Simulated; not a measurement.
Reactions of `BN(C)CC`.

Isolated molecules relaxed with PBE0-D4/def2-TZVP; ΔE leaves out vibrations. CBS: MP2 limit from def2 TZ/QZ plus the TZ coupled-cluster correction, frozen cores. This one scheme is used for every species. Triplets are unrestricted, without spin–orbit coupling. For Ge outer-core shells are correlated without core-valence functions, which leaves a few kJ/mol of doubt a bond. Scalar relativity is left out up to krypton. Each species was taken in one conformer, which may not be the lowest.

```tsv
reaction	MP2/CBS(def2) (kJ/mol)	CCSD(T)/CBS(def2) (kJ/mol)
`BN(C)CC` → `CCBNC`	-55	-55
`BN(C)CC` + `[SiH3][GeH3]` → `[BH2][GeH2][SiH3]` + `CCNC`	164	160
`BN(C)CC` + CH₃NH₂ → `BNC` + `CCNC`	1	0
`BN(C)CC` + `C[CH2][GeH2][Cl]` → `B[CH2][GeH2][Cl]` + `CCN(C)C`	153	152
`BN(C)CC` + `B1COCO1` → `BC1BOCO1` + `CCNC`	140	138
`BN(C)CC` → `BN(C)C` + `[CH2]` (triplet)	450	437
`BN(C)CC` → `BNC` + `C=C`	97	87
`BN(C)CC` + NH₃ → `BN(C)CN` + CH₄	19	17
`BN(C)CC` + `CO[SiH2]N` → `BN[SiH2]OC` + `CCNC`	26	24
```

Largest T1 diagnostic: 0.014, for `BC1BOCO1`.

Wall times of runs on species here: PBE0-D4/def2-TZVP vibrational analysis (15 runs), 1.7 s to 17 min each. They ran on 2 to 4 threads of various AMD EPYC, Arm Neoverse and Intel Xeon processors (where recorded), plus one NVIDIA H100 GPU for one of the runs. Some shared hosts and GPUs; development build.
